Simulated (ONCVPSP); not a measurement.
# What one change does to a pseudopotential (protactinium (Pa), ONCV)

protactinium, optimised norm-conserving Vanderbilt (ONCV), made with ONCVPSP 4.0.1 (PBEsol, scalar-relativistic). Core [Xe] 4f14 5d10, reference 5f2 6s2 6p6 6d1 7s1.5 (charge +0.5). Waves: 6s+7s: rc 2.30 bohr, ncon 3, nbas 6, qcut 4.7 1/bohr, 2 projectors; 6p: rc 2.00 bohr, ncon 4, nbas 9, qcut 3.3 1/bohr, 3 projectors, debl 2.2 Ha; 6d: rc 2.70 bohr, ncon 4, nbas 7, qcut 3.5 1/bohr, 2 projectors, debl 1.1 Ha; 5f: rc 2.05 bohr, ncon 3, nbas 7, qcut 9.1 1/bohr, 2 projectors, debl 3 Ha. Local part: polynomial inside 1.45 bohr (lpopt 5, dvloc0 0 Ha). Core correction: Teter function, fcfact 4.75, rcfact 1.4.

Change: f: rc 1.44; local potential polynomial inside 1.44 bohr (lpopt 5, dvloc0 0 Ha).

Cutoffs: the cutoffs (Ha) at which the residual kinetic energy of the hardest occupied pseudo-wave falls to 1 and 0.1 mHa per electron; they do not see the model core or the augmentation charge, which bear on the density cutoff. Errors are all-electron minus pseudo energies relative to the spin-unpolarised reference configuration.

Problem. Predict the effect on cutoff, ghosts and configuration errors.

Solution. The potential gets neither clearly harder nor softer (52 Ha and 68 Ha → 52 Ha and 68 Ha); both files keep a bound ghost (s); the number of tests with a reliable result goes from 3 to 4; of the 3 tests that both files solve, the error grows in 0 and shrinks in 3 by more than 15 % and 0.3 meV (median size 11.3 → 7.9 meV). Less of the atom is replaced, so other configurations are described better.

| quantity | base | changed |
| --- | --- | --- |
| cutoff, loose | 52 Ha | 52 Ha |
| cutoff, tight | 68 Ha | 68 Ha |
| loose cutoff by channel | s 8.3 Ha, p 52 Ha, d 4.4 Ha, f 30 Ha | s 8.3 Ha, p 52 Ha, d 4.4 Ha, f 38 Ha |
| bound ghosts | s | s |
| GHOST(+) flags under 300 eV | d at 96.4 eV, p at 197.1 eV | d at 95.7 eV, p at 195.3 eV |
| tests with a reliable result | 3 of 4 | 4 of 4 |
| error for 5f2 6s2 6p6 6d1 7s1, meV [ΔE 3.94 eV] | -3.0 | -2.3 |
| error for 5f2 6s2 6p6 6d1 7s0, meV [ΔE 15.75 eV] | -15 | -11 |
| error for 5f2 6s2 6p6 6d2 7s1, meV [ΔE -0.82 eV] | -11 | -7.9 |
| s: phases at 2.33 bohr within 0.05 rad from the reference energy up to (Ha; the scan ends near 5) | 5.0 | 4.9 |
| p: phases at 2.03 bohr within 0.05 rad from the reference energy up to (Ha; the scan ends near 5) | to the end of the scan | to the end of the scan |
| d: phases at 2.74 bohr within 0.05 rad from the reference energy up to (Ha; the scan ends near 5) | 1.9 | 1.9 |
| rms error of d²Exc/dni dnj with the model core, mHa | 1.43 | 1.37 |

 A true bound ghost makes a file unfit for plane-wave use even where its test errors are small: the radial tests pick states by their node count and pass the ghost by.

Of two timed runs behind this, the shorter took 8 s of wall time and the longer 8.2 s, on one thread (processor not recorded).
